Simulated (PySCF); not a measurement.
**Correlation energy of Sg¹⁰⁰⁺ (seaborgium, charge +100)**

[He] 2s2 2p2, high-spin 3P determinant. Computed with PySCF 2.14 in an uncontracted even-tempered set (15 s from 100 bohr⁻², ratio 2.5; 9 p from 130 bohr⁻², ratio 2.5; 5 d from 480 bohr⁻², ratio 2.7; 4 f from 710 bohr⁻², ratio 2.7), with no relativity, point nucleus. Frozen: nothing; 6 electrons correlated; the 10 highest virtual orbitals of each spin left out.

| level | correlation energy (mhartree) |
| --- | --- |
| CCSD | -489.19 |
| (T) | -0.89 |
| CCSD(T) | -490.08 |

Diagnostics: T1 = 0.00013, D1 = 0.0003, largest double amplitude 0.107.

A non-relativistic calculation at this Z misses sizeable relativistic shifts. Spin-orbit coupling is strong in this species (close to jj coupling), so the high-spin LS determinant is a model state, not a physical level.

Cost of the coupled-cluster step: 29 s of wall time on 1 thread of Neoverse-N1 (shared host), for 6 correlated electrons.

At this charge a non-relativistic calculation is a model, useful for the Z dependence of the correlation energy.

Spin-orbit coupling is strong in this species, so the high-spin LS determinant is a model state.
